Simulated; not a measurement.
Question: Numerical settings for neutral copernicium, [Rn] 5f14 6d10 7s2. All-electron calculation, scalar-relativistic Kohn-Sham, BLYP, spin-polarised, spherical densities, finite nucleus; Fermi nuclear charge, rms radius 6.07 fm (estimated from 0.836 A^(1/3) + 0.57 fm). Program: a radial shooting solver on a logarithmic mesh with Libxc functionals. The defaults (mesh step 0.008 in ln r, mesh end at 40 bohr or more with all orbitals vanishing there, Anderson mixing 0.5 over 9 steps, residual threshold near 1e-9 with the energy settled to 1e-9 hartree or 1e-11 of itself, here a cap of 93 iterations) give E = -46910.729 hartree and 6d at -7.943 eV in 14 iterations. Run on one thread of a shared host, so times are rough (Arm Neoverse V2): 0.34 s of CPU time, 0.34 s wall, 14 iterations on 2440 mesh points. One setting is changed at a time: mesh step in ln r 0.12; mesh step in ln r 0.012; mesh step in ln r 0.02; mesh end (bohr) 1; mesh end (bohr) 8; residual threshold 0.1; residual threshold 1e-05; mixing 2.5; linear mixing, mixing 0.8; linear mixing, mixing 1; mixing history 3; iteration cap 8. Which runs fail to converge, and which converge to a wrong energy?

Answer: Not converged within the cap: mesh step in ln r 0.12; linear mixing, mixing 0.8; linear mixing, mixing 1; iteration cap 8. Settled on a wrong energy, with an occupied level pushed above zero by the early mesh end: mesh end (bohr) 1 (+536 hartree). Apart from these: no run marked as converged misses the energy by more than 1 mhartree.
